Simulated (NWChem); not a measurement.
# BH3SF2; SMILES of its parts FBF.S

```xyz
7

B     -0.0017    -1.1081     0.5479
H      0.0315    -0.9242     1.7343
F      1.1076    -1.3177    -0.1403
F     -1.1481    -1.3145    -0.0777
S     -0.0177     1.7321    -0.0408
H      0.9302     1.5104    -0.9759
H     -1.0188     1.5093    -0.9184
```
Atoms are numbered in this order, from 1.

Level: PBE0/def2-SVP (NWChem), optimised geometry, unscaled harmonic frequencies. 

Question: List the harmonic frequencies with IR intensities, and the thermochemistry.

Answer: 
```csv
frequency (cm⁻¹),IR intensity (km/mol)
54,19.9
85,8.1
105,1.4
187,77.9
274,0.9
295,1.3
545,14.5
908,231.9
1100,0.7
1158,104.0
1189,1.9
1435,329.3
2713,117.8
2724,0.1
2748,0.6
```

The zero-point energy comes out as 22.2 kcal/mol. The thermal correction to the enthalpy at 298.15 K (with zero-point energy) is 27.1 kcal/mol and the heat capacity Cv is 19.6 cal/(mol K). The entropy at 298.15 K and 1 atm (symmetry number 1) is 83.4 cal/(mol K) and the dipole moment is 1.32 D.

Rigid rotor and harmonic oscillator; modes under 100 cm⁻¹ make the entropy uncertain.
